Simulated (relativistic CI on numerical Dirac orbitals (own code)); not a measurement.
## Pa4+ (5f) in a crystal field

Calculated by Dirac-Coulomb-Breit CI, separate exchange-only KLI orbitals for each configuration, a model potential for QED, valence Slater integrals scaled by 0.85, one configuration in a parametric crystal field (own radial code).

Field parameters in Wybourne normalisation; cubic f-shell fields have B⁴₄ = √(5/14) B⁴₀ and B⁶₄ = −√(7/2) B⁶₀. The field is a parameter set, without covalency.

S and J are read from ⟨S²⟩ = S(S + 1) and ⟨J²⟩ = J(J + 1) of each level; they are not fictitious spins.

Oh, B40 = 10440, B60 = 2200 cm⁻¹, the lowest 5 levels:

| E (cm⁻¹) | Degeneracy | Irrep | S | J |
| --- | --- | --- | --- | --- |
| 0.0 | 2 | Γ7 | 0.50 | 2.51 |
| 2318 | 4 | Γ8 | 0.50 | 2.64 |
| 5449 | 2 | Γ7 | 0.50 | 3.49 |
| 8108 | 4 | Γ8 | 0.50 | 3.39 |
| 9947 | 2 | Γ6 | 0.50 | 3.50 |

Principal g values of the ground doublet: 1.27, 1.27, 1.27.

D3h, B20 = 650, B40 = -1140, B60 = -3130, B66 = 1210 cm⁻¹, the lowest 7 levels:

```tsv
E (cm⁻¹)	Degeneracy	S	J
0.0	2	0.50	2.51
221	2	0.50	2.52
458	2	0.50	2.50
5441	2	0.50	3.50
5701	2	0.50	3.49
5829	2	0.50	3.50
6251	2	0.50	3.50
```

Principal g values of the ground doublet: 0.14, 0.14, 4.19.

D4h, B20 = 6750, B40 = 3510, B44 = 2020, B60 = 2490, B64 = 2430 cm⁻¹, the lowest 7 levels:

| E (cm⁻¹) | Degeneracy | Irrep | S | J |
| --- | --- | --- | --- | --- |
| 0.0 | 2 | Γ7 | 0.50 | 2.50 |
| 1543 | 2 | Γ7 | 0.50 | 2.56 |
| 3579 | 2 | Γ6 | 0.50 | 2.53 |
| 5407 | 2 | Γ6 | 0.50 | 3.50 |
| 6664 | 2 | Γ7 | 0.50 | 3.45 |
| 8179 | 2 | Γ7 | 0.50 | 3.50 |
| 9694 | 2 | Γ6 | 0.50 | 3.48 |

Principal g values of the ground doublet: 0.75, 0.75, 3.96.

The next free-ion level lies 5501 cm⁻¹ above the lowest; the field splits the ground level into components whose J stays near 5/2 as long as their spread is small against that gap.

Levels of this model without a field, named by their leading LS term: 2F°_5/2 0, 2F°_7/2 5501 cm⁻¹.
